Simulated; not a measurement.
All-electron atom: the manganese ion Mn3+ in [Ne] 3s1.5 3p6 3d4 4f0.5 (fractional occupations, a model configuration).

Method: scalar-relativistic Kohn-Sham, r2SCAN, spin-polarised, spherical densities, finite nucleus; open shells are filled with parallel spins first; meta-GGA in the generalised Kohn-Sham scheme; Fermi nuclear charge, rms radius 3.7057 fm; computed with a radial shooting solver on a logarithmic mesh with Libxc functionals.

Energy parts (eV):
| part | energy |
|---|---|
| total | -31416.205 |
| kinetic | 31766.427 |
| electron-nucleus | -74053.166 |
| Hartree | 12259.462 |
| exchange-correlation | -1388.928 |

Orbitals (lengths in bohr, moments of r in powers of bohr; r(90%) holds 90 % of the orbital's charge):
orbital  occ.  eigenvalue (eV)     <r^2>  r(90%)      <r>
1s up       1        -6499.322  0.004991   0.109  0.06091
1s down     1        -6499.065  0.004991   0.109  0.06091
2s up       1        -799.5102   0.09202   0.433   0.2790
2s down     1        -796.5733   0.09152   0.431   0.2784
2p up       3        -682.7742   0.07518   0.405   0.2472
2p down     3        -680.4286   0.07465   0.404   0.2464
3s up       1        -135.1553    0.8016    1.24   0.8353
3s down   0.5        -127.4994    0.8180    1.26   0.8434
3p up       3        -102.0823    0.8948    1.33   0.8752
3p down     3         -94.5499    0.9190    1.36   0.8862
3d up       4         -50.4589     1.193    1.62   0.9841
3d down     0         -43.0704     1.284    1.68    1.016
4s up       0         -33.1430     5.799    3.30    2.266
4p up       0         -25.9279     7.690    3.81    2.606
4d up       0         -16.5337     14.04    5.17    3.518
4f up     0.5         -10.5891     24.90    6.86    4.722

The highest occupied level is 4f up at -10.589 eV. The configuration is held as typed, so some empty levels lie below it. Spin moment in Bohr magnetons: 5. The density falls to 0.001 e/bohr^3 at r = 3.01 bohr. The electron density at the nucleus is 1.321e+04 e/bohr^3 (large components only). The spin density at the nucleus is 40.18 e/bohr^3 (1s 0.63, 2s -2.44, 3s 41.99).

The run behind this took 0.15 s of wall time on one thread (processor not recorded).
